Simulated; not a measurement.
C$_{2}$H$_{2}$ClFSi, SMILES `C#C[SiH](F)Cl`. Charge 0, multiplicity 1.

```xyz
7

C     1.5664   -1.2036   -0.2589
C     0.6085   -0.4957   -0.0754
Si   -0.8031    0.5884    0.2384
F    -2.1191   -0.2928    0.3133
Cl   -1.0023    1.9074   -1.2939
H     2.4124   -1.8314   -0.4256
H    -0.6628    1.3277    1.5021
```

(1) What are the harmonic wavenumbers in cm⁻¹ at PBE0-D4/def2-TZVP (finite differences of forces, unscaled)? (An estimate is asked.)

(2) Is this a minimum?

(3) Give the ideal-gas thermochemistry at 298.15 K and 1 bar (rigid rotor, harmonic oscillator; point group C1, symmetry number 1).

(4) Rotational constants (cm⁻¹)?

Results:

(1) Computed: 114, 162, 241, 336, 385, 557, 670, 745, 752, 823, 830, 927, 2174, 2298, 3463.

(2) Yes, all 15 modes are real.

(3) Zero-point energy 86.6 kJ/mol; H(298) − E = 105.0 kJ/mol; entropy 330.6 J/(mol·K), of which translation 167.3, rotation 114.5, vibration 48.8; G(298) − E = 6.4 kJ/mol.

(4) 0.1483, 0.07596, 0.05436.

Wall-clock times of runs on this molecule (7 atoms): PBE0-D4/def2-TZVP relaxation, 15 s; PBE0-D4/def2-TZVP vibrational analysis, 80 s. They ran on 2 threads (processor not recorded). The program was a development build.
